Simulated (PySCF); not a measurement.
A GIAO shielding run with PySCF 2.14 (density fitting, non-relativistic, gas phase) on SMILES CC1(N[Si](C)(N)N)CC1, C5H15N3Si:

```
$ OMP_NUM_THREADS=1 python probes_run.py task.json out

{"job": {"kind": "nmr", "xc": "PBE0", "basis": "pcSseg-1"}, "charge": 0, "multiplicity": 1}
C     -2.414950     0.547457    -0.668599
C     -1.344711    -0.383913    -0.131491
N     -0.191526    -0.459037    -0.962953
Si     1.389565     0.109909    -0.614299
C      1.324518     1.867281     0.112919
N      2.177749    -0.866727     0.585762
N      2.180692    -0.049877    -2.157229
C     -1.782073    -1.625099     0.600593
C     -1.163024    -0.480931     1.351270
H     -2.742432     0.217428    -1.653784
H     -2.010473     1.553561    -0.761773
H     -3.275507     0.573743    -0.005582
H     -0.336594    -1.002814    -1.798143
H      0.897629     2.566554    -0.599505
H      0.713924     1.897953     1.008073
H      2.313414     2.231338     0.375469
H      2.260523    -1.852564     0.393654
H      3.037910    -0.530736     0.987440
H      1.762259     0.417577    -2.944985
H      3.174618     0.110060    -2.174467
H     -2.838385    -1.813802     0.720315
H     -1.186027    -2.515471     0.473687
H     -0.160395    -0.613733     1.721630
H     -1.798439     0.121607     1.983019
```

Hardware: 1 thread of an Arm Neoverse N1, shared host. The job also computes population analyses, field gradients, ring-centre shieldings.

(1) How large is the calculation?

(2) How long does it take, and how much memory does it need?

Results:

(1) 80 electrons, 235 basis functions and 1226 auxiliary functions.

(2) 98 s of wall time, with 12 SCF cycles and 4 response iterations; peak memory 0.98 GiB. Times on a shared host scatter by some tens of per cent.
